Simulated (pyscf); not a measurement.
1,1-elimination: F–GeH₂–GeH₃ → GeH₂ [singlet] + F–GeH₃

Gas phase, singlet surface, charge 0. Bonds broken: Ge1–Ge2, Ge1–H7. Bonds formed: Ge2–H7. Optimised with ωB97X-D3(BJ)/def2-SVP in PySCF. Correlated levels are frozen-core, on RHF or UHF. ΔMP2 is the change of the MP2 total energy from the triple- to the quadruple-zeta basis.

Transition state (Å):

```xyz
8

Ge    -1.9789    -0.5194     0.4651
Ge     0.4601     0.1774     0.1815
F      0.4523     1.4077     1.4198
H      0.3501     0.7841    -1.2160
H     -2.3181    -1.3356    -0.8257
H     -2.1058    -1.6269     1.5591
H     -0.3753    -1.3244     0.2445
H      1.8011    -0.5209     0.4481
```

One imaginary mode, 256i cm⁻¹; descent along it reached the two sides named, in the forms told below.

```tsv
bond	change	reactant side (Å)	saddle	product side
Ge1–Ge2	breaks	2.402	2.552	2.9
Ge1–H7	breaks	1.537	1.808	1.950
Ge2–H7	forms	3.3	1.720	1.576
```

Electronic energies relative to the reactant's lowest minimum found (kJ/mol):

| level | barrier | reaction energy | reverse barrier |
|---|---|---|---|
| ωB97X-D3(BJ)/def2-TZVP | 187.2 | +218.8 | -31.6 |
| PBE/def2-TZVP | 153.3 | +195.5 | -42.2 |
| r²SCAN/def2-TZVP | 166.1 | +211.8 | -45.8 |
| B3LYP-D3(BJ)/def2-TZVP | 168.3 | +185.2 | -16.9 |
| PBE0-D3(BJ)/def2-TZVP | 170.2 | +208.7 | -38.5 |
| M06-2X/def2-TZVP | 168.8 | +184.5 | -15.6 |
| ωB97M-D3(BJ)/def2-TZVP | 173.0 | +182.0 | -9.0 |
| HF/def2-TZVP | 216.4 | +162.2 | 54.3 |
| MP2/def2-QZVPP | 182.2 | +212.7 | -30.6 |
| CCSD/def2-TZVPP | 187.6 | +194.7 | -7.1 |
| CCSD(T)/def2-TZVPP | 180.6 | +199.6 | -19.0 |
| CCSD(T)/def2-TZVPP + ΔMP2(QZVPP) | 177.4 | +198.7 | -21.2 |

With CCSD(T)/def2-TZVPP + ΔMP2(QZVPP) energies and thermal terms (ideal gas, 1 atm, RRHO with modes under 100 cm⁻¹ raised to 100, one conformer, R ln 2 for rigid chiral ones), in kJ/mol:

| T (K) | ΔH‡ | ΔG‡ | ΔH | ΔG |
|---|---|---|---|---|
| 298 | 169.6 | 172.4 | +188.1 | +147.3 |
| 600 | 167.6 | 176.1 | +184.9 | +107.2 |
| 900 | 165.8 | 180.8 | +180.8 | +69.2 |
| 1200 | 164.0 | 186.0 | +176.3 | +32.7 |

On the product side the descent ends in an adduct with a Ge–Ge contact, 38.5 kJ/mol under the separated species and 7.0 kJ/mol under the saddle at ωB97X-D3(BJ)/def2-TZVP. At every level here but HF the saddle lies under the separated products, which points to a path from their complex (located at ωB97X-D3(BJ) alone), and parting the products costs more than the saddle. What is counted as broken (Ge–Ge) persists as a longer contact in the product adduct; parting that adduct is a step of its own. This is the saddle that the search found; another between the same sides may lie lower. The CCSD(T) − MP2 part came from the unnamed code, without density fitting, on the same reference. The frozen core leaves the outer d or s,p core shells of the metals and heavy elements correlated in the MP2 and CC values, and def2-TZVPP describes them poorly, which can shift differences by a few kcal/mol. Elements up to Kr have no core potential and no relativistic terms here.
